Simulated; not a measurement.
Reactions of GeH$_{6}$OSi (`[SiH3][O][GeH3]`).

Gas-phase electronic energies from the program, PBE0-D4/def2-TZVP geometries. CCSD(T)/CBS is the MP2 limit (def2-TZVPP, def2-QZVPP) plus CCSD(T) − MP2 in def2-TZVPP, frozen cores. This one scheme is used for every species, atoms too. DFT in def2-TZVPP. B3LYP here is the variant with VWN-RPA as its local correlation; programs differ in this. Open shells (•) are unrestricted, without spin–orbit coupling. Spin–orbit coupling would lower the free atoms: a little for O, Si; clearly for Ge. def2 core potentials past Kr. Bonds to Ge, In, Se are less sure, by a few kJ/mol each and by 10 to 20 or more in all where they break to atoms, as the def2 sets lack core-valence functions. Scalar relativity is left out up to krypton. Each species was taken in one conformer, which may not be the lowest.

```
                                                                       reaction  B3LYP-D4 (eV)  PBE0-D4 (eV)  HF/CBS(def2) (eV)  ωB97M-V (eV)
         `[SiH3][O][GeH3]` + `NC(Cl)=[Se]` → `[SiH3]NC(Cl)=[Se]` + `[OH][GeH3]`           0.58          0.53               0.80          0.57
                                   `[SiH3][O][GeH3]` → `[O][GeH3]`• + `[SiH3]`•           5.35          5.32               4.27          5.60
                                    `[SiH3][O][GeH3]` → H• + `[SiH2][O][GeH3]`•           4.14          4.00               3.38          4.24
                      `[SiH3][O][GeH3]` + `OCBCl` → `ClBC[O][GeH3]` + `O[SiH3]`           0.24          0.25               0.29          0.24
                        `[SiH3][O][GeH3]` + `OPO` → `O[P](O)[GeH3]` + `O[SiH3]`           0.30          0.21               0.68          0.32
         `[SiH3][O][GeH3]` + `[OH][GeH2][F]` → `[F][GeH2][O][GeH3]` + `O[SiH3]`           0.04          0.04               0.05          0.03
                                      `[SiH3][O][GeH3]` → Ge• + 6 H• + O• + Si•          28.17         27.67              21.15         28.23
                                      `[SiH3][O][GeH3]` → `[SiH3][O][GeH]` + H₂           1.13          1.39               1.43          1.25
`[SiH3][O][GeH3]` + `[OH][In]([F])[F]` → `[F][In]([F])[O][SiH3]` + `[OH][GeH3]`           0.09          0.07               0.01          0.06
           `[SiH3][O][GeH3]` + `C[SiH](N)O` → `C[SiH](N)O[SiH3]` + `[OH][GeH3]`          -0.08         -0.07              -0.04         -0.06
```

Q: Give the CCSD(T)/CBS values in the same order. (Best estimate.)

A: The calculation gave: 0.55, 5.71, 4.26, 0.23, 0.34, 0.02, 28.50, 1.31, 0.05, -0.05 eV.

Largest T1 diagnostic: 0.018, for `[OH][In]([F])[F]`.

Wall times of runs on species here (2 to 14 atoms): PBE0-D4/def2-TZVPP single point (20 runs), 0.05 to 6 s each on 2 to 4 threads, plus one NVIDIA H100 GPU for one of the runs; wB97M-V/def2-TZVPP single point (20 runs), 0.15 to 32 s each on 2 to 4 threads, plus one NVIDIA H100 GPU for one of the runs; MP2/def2-QZVPP single point (16 runs), 3.5 to 35 s each on 2 to 4 threads, plus one NVIDIA H100 GPU for one of the runs; PBE0-D4/def2-TZVP vibrational analysis (17 runs), 0.15 s to 2.8 min each on 2 to 4 threads. They ran on various AMD EPYC, Arm Neoverse and Intel Xeon processors (where recorded). Some hosts and some GPUs were shared with other jobs. The program was a development build.
